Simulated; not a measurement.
Results of a calculation; reference values are marked as such.
Pr31+, 28 electrons, occupied as [Ar] 3d10. Code: a radial shooting solver on a logarithmic mesh with Libxc functionals. Model: Dirac Kohn-Sham, PBE, spin-unpolarised, spherical densities, point nucleus.

Unscreened Slater integrals over Kohn-Sham orbitals (eV). Large and small components are both included. Empty in this configuration: 4s1/2.

integral          value
F0(3d5/2,3d5/2)  102.29
F2(3d5/2,3d5/2)  52.061
F4(3d5/2,3d5/2)  33.475
F0(3d5/2,3d3/2)  103.04
F2(3d5/2,3d3/2)  52.315
G2(3d5/2,3d3/2)  51.784
G4(3d5/2,3d3/2)  33.288
F0(3d5/2,3p3/2)  95.542
F2(3d5/2,3p3/2)  46.005
G1(3d5/2,3p3/2)  50.360
G3(3d5/2,3p3/2)  33.180
F0(3d5/2,3p1/2)  97.949
G3(3d5/2,3p1/2)  34.925
F0(3d5/2,4s1/2)  56.580
G2(3d5/2,4s1/2)  5.3922
F0(3d3/2,3d3/2)  103.82
F2(3d3/2,3d3/2)  52.595
F0(3d3/2,3p3/2)  96.133
F2(3d3/2,3p3/2)  45.949
G1(3d3/2,3p3/2)  49.866
G3(3d3/2,3p3/2)  32.856
F0(3d3/2,3p1/2)  98.593
G1(3d3/2,3p1/2)  53.657
F0(3d3/2,4s1/2)  56.728
G2(3d3/2,4s1/2)  5.3485
F0(3p3/2,3p3/2)  91.507
F2(3p3/2,3p3/2)  45.992
F0(3p3/2,3p1/2)  93.482
G2(3p3/2,3p1/2)  46.389
F0(3p3/2,4s1/2)  55.580
G1(3p3/2,4s1/2)  5.6442
F0(3p1/2,3p1/2)  95.642
F0(3p1/2,4s1/2)  56.046
G1(3p1/2,4s1/2)  5.6896
F0(4s1/2,4s1/2)  45.087

Cost: the run behind this took 0.14 s of wall time on one thread of Arm Neoverse N1. The host was shared, so the time is rough.
